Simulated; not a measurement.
`COBF` + `C#CO[SiH2]F` → `COB(F)[SiH2]F` + `C#CO`  (formal exchange of groups at a B–H bond)

Gas-phase electronic energies from the program, PBE0-D4/def2-TZVP geometries. CCSD(T)/CBS is the MP2 limit (def2-TZVPP, def2-QZVPP) plus CCSD(T) − MP2 in def2-TZVPP, frozen cores. This one scheme is used for every species. DFT in def2-TZVPP. B3LYP here is the variant with VWN-RPA as its local correlation; programs differ in this. One conformer a species, not always the lowest.

| level | ΔE (kJ/mol) | difference from CCSD(T)/CBS |
| --- | --- | --- |
| PBE-D4 | 111.9 | -26.2 |
| r2SCAN-D4 | 131.3 | -6.8 |
| PBE0-D4 | 120.7 | -17.4 |
| B3LYP-D4 | 132.6 | -5.5 |
| ωB97X-V | 130.1 | -8.0 |
| ωB97M-V | 135.1 | -3.0 |
| r2SCAN | 131.9 | -6.2 |
| SCS-MP2/def2-TZVPP | 148.3 | 10.2 |
| CCSD(T)/def2-TZVPP | 137.6 | -0.5 |
| HF/def2-QZVPP | 162.1 | 24.0 |
| CCSD(T)/CBS | 138.1 | 0 |

Largest T1 diagnostic among the species: 0.013.

From PBE to PBE0 (25 % exact exchange), in def2-TZVPP and without D4, ΔE moves by +8.8 kJ/mol. In def2-TZVPP, CCSD(T) changes the Hartree–Fock value by −21.8 kJ/mol (the triples alone add −2.9 kJ/mol) and MP2 changes it by −12.3 kJ/mol.

CCSD(T)/CBS has its own doubt, a few kJ/mol and more with outer-core shells, so smaller differences from it don't rank the levels.

Wall times of runs on species here (5 to 11 atoms): PBE-D4/def2-TZVPP single point (4 runs), 0.5 to 14 s each; CCSD(T)/def2-TZVPP single point (4 runs), 2.7 s to 5.4 min each. They ran on 2 to 4 threads of various Arm Neoverse and Intel Xeon processors (where recorded). Some hosts were shared, so the times are rough. The program was a development build.
